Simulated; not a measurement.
Cu(AsH3)(SeMe) (CH6AsCuSe), relaxed as a triplet with UKS PBE-D4/def2-SVP, starting from the PBE-D4/def2-SVP geometry of the neutral singlet. Force threshold 0.02 eV/Å.

The relaxation made no stability test and no search for a lower SCF solution. At PBE-D4/def2-SVP a singlet of charge 0 lies 2.35 eV below the triplet, each at its own geometry.

Start:

| atom | x (Å) | y (Å) | z (Å) |
| --- | --- | --- | --- |
| Cu1 | -0.3832 | 0.3270 | -0.6958 |
| As2 | 0.9303 | 2.1586 | -1.0703 |
| H3 | 1.1446 | 3.2206 | 0.0099 |
| H4 | 0.5719 | 3.1315 | -2.1922 |
| H5 | 2.4075 | 2.0140 | -1.4426 |
| Se6 | -1.7181 | -1.4666 | -0.4007 |
| C7 | -0.8487 | -2.2247 | 1.2184 |
| H8 | 0.2000 | -2.5117 | 1.0159 |
| H9 | -1.4193 | -3.1334 | 1.4915 |
| H10 | -0.8850 | -1.5151 | 2.0660 |

Problem. Estimate the energy that the relaxation releases and the steps that it takes.

Solution. 1.02 eV, in 29 steps; 66 s on 4 threads of Arm Neoverse V2 on a shared host. The force fell under the threshold at step 22, but the optimiser went on. No frequencies were taken in this run, so the end may be a saddle point.

Problem. Does the start keep its bonding?

Solution. By distances, no bond broke or formed. The bond that changes most is Cu1–As2, from 2.28 to 2.44 Å (atoms count from 1).

Problem. Predict the relaxed structure.

Solution. 
| atom | x (Å) | y (Å) | z (Å) |
| --- | --- | --- | --- |
| Cu1 | -0.089 | -0.402 | -1.887 |
| As2 | 0.748 | 1.591 | -0.757 |
| H3 | 0.785 | 2.405 | 0.599 |
| H4 | 0.179 | 2.746 | -1.582 |
| H5 | 2.211 | 1.863 | -1.116 |
| Se6 | -1.792 | -0.896 | -0.324 |
| C7 | -0.660 | -1.716 | 1.062 |
| H8 | 0.054 | -2.437 | 0.622 |
| H9 | -1.324 | -2.234 | 1.782 |
| H10 | -0.111 | -0.919 | 1.601 |
Bond lengths: 1 × As–Cu 2.44 Å; 1 × C–Se 1.97 Å; 1 × Cu–Se 2.36 Å; 3 × As–H 1.53 to 1.58 Å; 3 × C–H 1.11 Å.
